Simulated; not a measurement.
Cl2La, charge +1, triplet, geometry from GFN2-xTB of the parent state (such geometries of metal compounds can be far from the true shape) (the multiplicity is a formal guess) (core potentials on La); the program with B3LYP/def2-SV(P).

The program was given this input:
Input:
```yaml
crystal:
  periodic: [false, false, false]
  atoms:
    - {symbol: La, position_ang: [0.44085595, -0.03288820, 0.54719399]}
    - {symbol: Cl, position_ang: [0.61454882, 0.32765128, -1.99155080]}
    - {symbol: Cl, position_ang: [-2.09271289, -0.21737908, 0.15684153]}
basis:
  gaussian:
    orbitals: def2-SV_P_.json
hamiltonian:
  xc: b3lyp
total_charge: 1
magnetization: {spin_polarized: true, initial_magnetization: 2}
```
The basis file holds def2-SV(P) in the JSON format of the Basis Set Exchange.

### Question
What does the program print? Leave out banner, timings and long lists.

### Answer

```
Functional definition: B3LYP
630 factors; integrals over basis functions are off by at most 1.8e-4 eV
mean field evaluation 1: about -25888.4394 eV, gradient 2.3e1 eV
mean field evaluation 2: about -25885.2855 eV, gradient 3.2e1 eV
mean field evaluation 4: about -25891.4445 eV, gradient 1.1e0 eV
mean field evaluation 8: about -25891.4768 eV, gradient 5.2e-2 eV
mean field evaluation 16: about -25891.4777 eV, gradient 4.8e-3 eV
mean field evaluation 32: about -25891.4452 eV, gradient 5.9e-1 eV
mean field -25891.47774997 eV, -951.4942574375 hartree, gradient 1.5e-5 eV, S^2 2.007775; 3 other end points of the search recorded, 0 dependent functions left out
reference -25891.47801639 eV, -951.4942672283 hartree; 23, 21 occupied and 38, 40 virtual orbitals, 630 factors
Total energy: -25891.47801639 eV, -951.4942672283 hartree
```
